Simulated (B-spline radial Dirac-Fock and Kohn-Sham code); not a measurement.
**Ac⁺: photoemission with 42.6 eV photons**

System: Ac⁺, configuration [Rn] 7s2.

Input file task.json (cfg lists n, l and occupation; rrms is the nuclear radius in fm):

```json
{"items": [{
  "Z": 89,
  "q": 1,
  "cfg": [[1, 0, 2], [2, 0, 2], [2, 1, 6], [3, 0, 2], [3, 1, 6], [3, 2, 10], [4, 0, 2], [4, 1, 6], [4, 2, 10], [4, 3, 14], [5, 0, 2], [5, 1, 6], [5, 2, 10], [6, 0, 2], [6, 1, 6], [7, 0, 2]],
  "A": 227,
  "rrms": 5.6697,
  "do": ["binding", "quiet", "photo", "scan"],
  "hv": [42.6, 52.1, 60.9, 100, 300, 324.0, 400, 1253.6, 4000, 47500.0, 54600.0, 59318.2, 80000, 114000.0, 118000.0, 200000]
}]}
```

Command: `python xray_run.py task.json out`

Model: Dirac-Hartree-Slater photoionisation with all multipoles and Dirac-Fock thresholds. Program: a radial finite-basis atomic code. The asymmetry parameter β is from the dipole term alone. Kinetic energies are from the vacuum level.

```
subshell  electrons  binding (eV)  kinetic (eV)  σ (kb)      β
   6p1/2          2         36.69          5.91    2750   1.93
   6p3/2          4         29.48         13.12    2180   1.87
      7s          2         10.54         32.06    49.6  -0.13
```

Branching ratios of the spin-orbit partners (statistical value in brackets): 6p 0.79 (2.00).

At such low photon energies correlation between channels can change these cross sections by tens of per cent.

Values without a named source are computed, but for edge energies of neutral atoms, which are taken from tables.
